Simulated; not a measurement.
Isolated molecules relaxed with PBE0-D4/def2-TZVP; ΔE leaves out vibrations. CCSD(T)/CBS is the MP2 limit (def2-TZVPP, def2-QZVPP) plus CCSD(T) − MP2 in def2-TZVPP, frozen cores. This one scheme is used for every species. Functionals use def2-TZVPP. B3LYP here is the variant with VWN-RPA as its local correlation; programs differ in this. HSE06 is defined as in plane-wave codes. For Se outer-core shells are correlated without core-valence functions, which leaves a few kJ/mol of doubt a bond. Scalar relativity is left out up to krypton. Each species was taken in one conformer, which may not be the lowest.

Consider the substitution at a C–Se bond: `O[SiH]1C=C1[SeH]` + H–F → `O[SiH]1C=C1F` + H₂Se.

Question: Is it downhill or uphill in electronic energy at CCSD(T)/CBS, and by how much? (An estimate is asked.)

Answer: The calculation gave: Uphill: ΔE = +58.7 kJ/mol.

Question: What do these levels give: BLYP-D4, r2SCAN-D4, B3LYP-D4, ωB97M-V, BLYP, PBE0, HSE06, CAM-B3LYP, MP2/def2-QZVPP, HF/CBS(def2), MP2/CBS(def2), CCSD/CBS(def2)? (Estimate.)

Answer: The calculation gave: BLYP-D4 45.2, r2SCAN-D4 44.8, B3LYP-D4 46.0, ωB97M-V 40.5, BLYP 32.8, PBE0 43.7, HSE06 44.2, CAM-B3LYP 31.4, MP2/def2-QZVPP 73.3, HF/CBS(def2) 30.9, MP2/CBS(def2) 75.1, CCSD/CBS(def2) 55.6 kJ/mol.

Question: What do rigid-rotor, harmonic-oscillator terms from PBE0-D4/def2-TZVP frequencies (298.15 K, 1 bar) make of the CCSD(T)/CBS value? (An estimate is asked.)

Answer: the program gave: ΔZPE = -3.7 kJ/mol, ΔH = +53.0 kJ/mol, ΔS = 9 J/(mol·K), ΔG = +50.3 kJ/mol.

Largest T1 diagnostic among the species: 0.013.

From BLYP to BHLYP (50 % exact exchange), in def2-TZVPP and without D4, ΔE moves by +3.8 kJ/mol. The D4 term adds +10.1 kJ/mol with B3LYP and +5.4 kJ/mol with PBE0; it sums over pairs of atoms, weighted by their polarisabilities, and B3LYP, whose exchange is more repulsive, gets the larger term. Leaving LDA and LC-ωPBE aside and taking each functional with its dispersion term where it has one, the values, not all of them listed here, spread over 17.7 kJ/mol, from CAM-B3LYP-D4 to PBE-QIDH.

Wall times of runs on species here (2 to 9 atoms): BLYP-D4/def2-TZVPP single point (4 runs), 0.15 to 2.4 s each; CAM-B3LYP-D4/def2-TZVPP single point (4 runs), 0.2 to 4.5 s each; r2SCAN-D4/def2-TZVPP single point (4 runs), 0.5 to 6 s each; B97M-V/def2-TZVPP single point (4 runs), 0.45 to 12 s each; MP2/def2-QZVPP single point (2 runs), 16 to 26 s each; PBE0-D4/def2-TZVP vibrational analysis (4 runs), 1.2 s to 2.9 min each. They ran on 2 to 4 threads of various AMD EPYC and Arm Neoverse processors (where recorded). Some hosts were shared, and the program was a development build.
